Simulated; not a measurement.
Results of a calculation; reference values are marked as such.
Species: Po52+. Configuration: [Ar] 3d10 4s2 4p2. Code: a radial shooting solver on a logarithmic mesh with Libxc functionals. Model: scalar-relativistic Kohn-Sham, LDA (Slater exchange, VWN5 correlation), spin-polarised, spherical densities, finite nucleus; open shells are filled with parallel spins first (spin-orbit coupling, left out, can overturn this in heavy ions); Fermi nuclear charge, rms radius 5.5628 fm.

Unscreened Slater integrals over Kohn-Sham orbitals (hartree). They are taken over the spin-up orbitals.

integral     value
F0(4p,4p)   2.6385
F2(4p,4p)   1.3662
F0(4p,4s)   2.6776
G1(4p,4s)   1.7978
F0(4p,3d)   3.3340
F2(4p,3d)  0.98328
G1(4p,3d)  0.31874
G3(4p,3d)  0.32464
F0(4p,3p)   3.2751
F2(4p,3p)   1.0497
G0(4p,3p)  0.28745
G2(4p,3p)  0.34519
F0(4s,4s)   2.7208
F0(4s,3d)   3.4022
G2(4s,3d)  0.33228
F0(4s,3p)   3.3411
G1(4s,3p)  0.34659
F0(3d,3d)   5.9956
F2(3d,3d)   3.0746
F4(3d,3d)   1.9828
F0(3d,3p)   5.5999
F2(3d,3p)   2.6924
G1(3d,3p)   2.9234
G3(3d,3p)   1.9395
F0(3p,3p)   5.3715
F2(3p,3p)   2.6843

Derived for the open shells (J is the average intra-shell exchange parameter used in DFT+U). 4p: J = F2/5 = 0.2732 hartree.

Time and hardware: the calculation behind this took 0.15 s of wall time on one thread (processor not recorded).
